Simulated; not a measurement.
Consider the redistribution: `C[Si](F)(S)Cl` + `[Cl][Al]([Cl])[SeH]` → `C[Si](F)(Cl)[SeH]` + `[SH][Al]([Cl])[Cl]`.

Computed with an electronic-structure code on PBE0-D4/def2-TZVP structures; ΔE is electronic, products minus reactants. CBS: MP2 limit from def2 TZ/QZ plus the TZ coupled-cluster correction, frozen cores. Functionals use def2-TZVPP. B3LYP here is the variant with VWN-RPA as its local correlation; programs differ in this. For Se outer-core shells are correlated without core-valence functions, which leaves a few kJ/mol of doubt a bond. Scalar relativity is left out up to krypton. One conformer a species, not always the lowest.

Problem. Is it downhill or uphill in electronic energy at CCSD(T)/CBS, and by how much? (An estimate is asked.)

Solution. The calculation gave: Uphill: ΔE = +5.8 kJ/mol.

Problem. What do these levels give: B97M-V, PBE0-D4, r2SCANh-D4, ωB97X-V, PBE0, B3LYP, CCSD(T)/def2-SVP, SCS-MP2/def2-TZVPP, MP2/def2-QZVPP, SCS-MP2/def2-QZVPP, HF/CBS(def2), CCSD/CBS(def2)? (An estimate is asked.)

Solution. The calculation gave: B97M-V 5.0, PBE0-D4 6.1, r2SCANh-D4 6.1, ωB97X-V 5.8, PBE0 6.4, B3LYP 5.7, CCSD(T)/def2-SVP 7.1, SCS-MP2/def2-TZVPP 6.2, MP2/def2-QZVPP 5.9, SCS-MP2/def2-QZVPP 5.9, HF/CBS(def2) 7.8, CCSD/CBS(def2) 5.9 kJ/mol.

Largest T1 diagnostic among the species: 0.011.

Leaving LDA and LC-ωPBE aside and taking each functional with its dispersion term where it has one, the values, not all of them listed here, spread over 2.6 kJ/mol, from BLYP-D4 to PBE-QIDH.

Wall times of runs on species here (5 to 9 atoms): LC-wPBE/def2-TZVPP single point, 1.4 s on 4 threads; PBE0-D4/def2-TZVPP single point (4 runs), 1.6 to 7.5 s each on 2 to 4 threads; MP2/def2-QZVPP single point (4 runs), 4.8 to 46 s each on 2 to 4 threads; PBE0-D4/def2-TZVP vibrational analysis (4 runs), 32 s to 5.4 min each on 2 to 4 threads. They ran on Arm Neoverse N1 or Arm Neoverse V2 (where recorded). Some hosts were shared with other jobs. The program was a development build.
